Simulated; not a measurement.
The numbers below are computed, except where a source is named.
All-electron atom: Rg I in [Rn] 5f14 6d10 6f1 (a chosen configuration; the ground configuration is not known).

Code: a radial shooting solver on a logarithmic mesh with Libxc functionals. Model: scalar-relativistic Kohn-Sham, TASK exchange with Perdew-Wang LDA correlation, spin-polarised, spherical densities, finite nucleus; open shells are filled with parallel spins first (spin-orbit coupling, left out, can overturn this in heavy ions); meta-GGA in the generalised Kohn-Sham scheme; Fermi nuclear charge, rms radius 6.05 fm (estimated from 0.836 A^(1/3) + 0.57 fm).

Energy parts (eV):
part                       energy
total                 -1245875.74
kinetic                1636027.22
electron-nucleus      -3308716.27
Hartree                 444912.74
exchange-correlation    -18099.43

Orbitals (lengths in bohr, moments of r in powers of bohr; r(90%) holds 90 % of the orbital's charge):
| orbital | occ. | eigenvalue (eV) | <1/r> | <r> | r(90%) | <r^2> |
|---|---|---|---|---|---|---|
| 1s up | 1 | -187709.8 | 182.8 | 0.009982 | 0.0190 | 0.0001453 |
| 1s down | 1 | -187709.8 | 182.8 | 0.009982 | 0.0190 | 0.0001453 |
| 2s up | 1 | -38094.99 | 43.17 | 0.04191 | 0.0663 | 0.002115 |
| 2s down | 1 | -38094.99 | 43.17 | 0.04191 | 0.0663 | 0.002115 |
| 2p up | 3 | -28814.14 | 30.98 | 0.04206 | 0.0693 | 0.002182 |
| 2p down | 3 | -28814.14 | 30.98 | 0.04206 | 0.0693 | 0.002182 |
| 3s up | 1 | -10205.08 | 15.42 | 0.1094 | 0.161 | 0.01375 |
| 3s down | 1 | -10205.08 | 15.42 | 0.1094 | 0.161 | 0.01375 |
| 3p up | 3 | -7721.669 | 12.12 | 0.1187 | 0.178 | 0.01641 |
| 3p down | 3 | -7721.669 | 12.12 | 0.1187 | 0.178 | 0.01641 |
| 3d up | 5 | -6179.301 | 10.92 | 0.1096 | 0.169 | 0.01401 |
| 3d down | 5 | -6179.301 | 10.92 | 0.1096 | 0.169 | 0.01401 |
| 4s up | 1 | -2908.978 | 6.746 | 0.2333 | 0.334 | 0.06151 |
| 4s down | 1 | -2908.978 | 6.746 | 0.2333 | 0.334 | 0.06151 |
| 4p up | 3 | -2102.863 | 5.508 | 0.2612 | 0.376 | 0.07752 |
| 4p down | 3 | -2102.863 | 5.508 | 0.2612 | 0.376 | 0.07752 |
| 4d up | 5 | -1513.913 | 4.927 | 0.2698 | 0.397 | 0.08365 |
| 4d down | 5 | -1513.913 | 4.927 | 0.2698 | 0.397 | 0.08365 |
| 4f up | 7 | -962.2118 | 4.565 | 0.2565 | 0.390 | 0.07585 |
| 4f down | 7 | -962.2118 | 4.565 | 0.2565 | 0.390 | 0.07585 |
| 5s up | 1 | -751.0525 | 3.184 | 0.4625 | 0.651 | 0.2392 |
| 5s down | 1 | -751.0525 | 3.184 | 0.4625 | 0.651 | 0.2392 |
| 5p up | 3 | -483.3730 | 2.610 | 0.5343 | 0.756 | 0.3204 |
| 5p down | 3 | -483.3730 | 2.610 | 0.5343 | 0.756 | 0.3204 |
| 5d up | 5 | -268.9639 | 2.227 | 0.6038 | 0.870 | 0.4131 |
| 5d down | 5 | -268.9639 | 2.227 | 0.6038 | 0.870 | 0.4131 |
| 5f up | 7 | -71.5164 | 1.781 | 0.7306 | 1.11 | 0.6233 |
| 5f down | 7 | -71.5164 | 1.781 | 0.7306 | 1.11 | 0.6233 |
| 6s up | 1 | -137.5150 | 1.437 | 0.9548 | 1.35 | 1.018 |
| 6s down | 1 | -137.5150 | 1.437 | 0.9548 | 1.35 | 1.018 |
| 6p up | 3 | -66.0844 | 1.096 | 1.205 | 1.73 | 1.632 |
| 6p down | 3 | -66.0843 | 1.096 | 1.205 | 1.73 | 1.632 |
| 6d up | 5 | -13.6296 | 0.7356 | 1.761 | 2.66 | 3.595 |
| 6d down | 5 | -13.6296 | 0.7356 | 1.761 | 2.66 | 3.595 |
| 6f up | 1 | -0.2318 | 0.05264 | 20.97 | 28.6 | 478.0 |

The highest occupied level is 6f up at -0.232 eV. The density falls to 0.001 e/bohr^3 at r = 3.90 bohr. Spin moment in Bohr magnetons: 1.

Timing: the calculation behind this took 1.1 s on one thread (processor not recorded).
